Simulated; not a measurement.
Consider the redistribution: `[SiH3][O][Al]([SH])[Cl]` + `COB(C)S` → `[CH3][Al]([Cl])[O][SiH3]` + `COB(S)S`.

Calculated with an electronic-structure code (gas phase, PBE0-D4/def2-TZVP geometries, no zero-point term in ΔE). CCSD(T)/CBS adds triple-zeta CCSD(T) − MP2 to the extrapolated MP2 energy (def2 sets, frozen cores). This one scheme is used for every species. DFT in def2-TZVPP. B3LYP here is the variant with VWN-RPA as its local correlation; programs differ in this. Each species was taken in one conformer, which may not be the lowest.

`[SiH3][O][Al]([SH])[Cl]`:

Z-matrix (Å, degrees):
```
Si
O 1 1.629
H 1 1.486 2 109.9
H 1 1.486 2 110.2 3 120.4
H 1 1.486 2 109.3 3 -119.7
Al 2 1.668 1 165.9 3 -68.9
Cl 6 2.081 2 120.6 1 -0.8
S 6 2.161 2 120.9 1 179.1
H 8 1.345 6 92.0 2 0.1
```

`COB(C)S`:

Z-matrix (Å, degrees):
```
C
O 1 1.412
H 1 1.094 2 111.0
H 1 1.090 2 107.8 3 119.4
H 1 1.094 2 111.0 3 -121.2
B 2 1.353 1 122.7 3 60.1
S 6 1.831 2 118.6 1 -0.0
C 6 1.566 2 119.0 1 179.9
H 7 1.341 6 95.7 2 180.0
H 8 1.094 6 111.1 2 -120.1
H 8 1.094 6 111.2 2 121.4
H 8 1.092 6 111.3 2 0.6
```

`[CH3][Al]([Cl])[O][SiH3]`:

Z-matrix (Å, degrees):
```
C
Al 1 1.929
H 1 1.094 2 110.7
H 1 1.092 2 111.8 3 121.0
H 1 1.094 2 110.6 3 -118.1
Cl 2 2.098 1 120.7 3 58.0
O 2 1.678 1 122.4 3 -122.1
Si 7 1.628 2 159.6 1 -178.8
H 8 1.487 7 109.4 2 143.5
H 8 1.487 7 109.8 2 -97.0
H 8 1.487 7 110.9 2 23.4
```

`COB(S)S`:

Z-matrix (Å, degrees):
```
C
O 1 1.415
H 1 1.094 2 110.9
H 1 1.094 2 110.9 3 121.4
H 1 1.089 2 107.5 3 -119.3
B 2 1.350 1 122.0 3 -60.7
S 6 1.814 2 119.4 1 180.0
S 6 1.823 2 120.7 1 -0.0
H 7 1.343 6 95.2 2 -0.0
H 8 1.341 6 96.1 2 180.0
```

```tsv
level	ΔE (kJ/mol)	difference from CCSD(T)/CBS
PBE-D4	43.9	-7.5
r2SCAN-D4	48.7	-2.7
PBE0-D4	48.2	-3.2
B3LYP-D4	47.9	-3.5
ωB97X-V	49.3	-2.1
ωB97M-V	48.7	-2.7
B2PLYP	49.1	-2.3
PBE	44.2	-7.2
r2SCAN	48.8	-2.6
PBE0	48.4	-3.0
B3LYP	48.4	-3.0
HF/def2-TZVPP	59.9	8.5
MP2/def2-TZVPP	49.0	-2.4
SCS-MP2/def2-TZVPP	50.1	-1.3
CCSD/def2-TZVPP	52.6	1.2
CCSD(T)/def2-TZVPP	50.6	-0.8
HF/def2-QZVPP	60.0	8.6
MP2/def2-QZVPP	49.5	-1.9
SCS-MP2/def2-QZVPP	50.8	-0.6
HF/CBS(def2)	60.0	8.6
MP2/CBS(def2)	49.8	-1.6
CCSD/CBS(def2)	53.5	2.1
CCSD(T)/CBS	51.4	0
```

Largest T1 diagnostic among the species: 0.013.

From PBE to PBE0 (25 % exact exchange), in def2-TZVPP and without D4, ΔE moves by +4.2 kJ/mol. In def2-TZVPP, CCSD(T) changes the Hartree–Fock value by −9.3 kJ/mol (the triples alone add −2.0 kJ/mol) and MP2 changes it by −10.9 kJ/mol.

CCSD(T)/CBS has its own doubt, a few kJ/mol and more with outer-core shells, so smaller differences from it don't rank the levels.

Wall-clock times of runs on species here (9 to 12 atoms): PBE-D4/def2-TZVPP single point (4 runs), 1.1 to 3.4 s each on 2 to 4 threads; r2SCAN-D4/def2-TZVPP single point (4 runs), 1.8 to 6 s each on 2 to 4 threads; B97M-V/def2-TZVPP single point (3 runs), 3 to 9 s each on 4 threads; MP2/def2-QZVPP single point (3 runs), 6 to 23 s each on 4 threads; PBE0-D4/def2-TZVP relaxation (4 runs), 11 s to 2.9 min each on 2 to 4 threads, plus one NVIDIA H100 GPU for one of the runs; PBE0-D4/def2-TZVP vibrational analysis (3 runs), 50 s to 3.7 min each on 4 threads. They ran on various AMD EPYC processors (where recorded). Some hosts and some GPUs were shared, so the times are rough. The program was a development build.
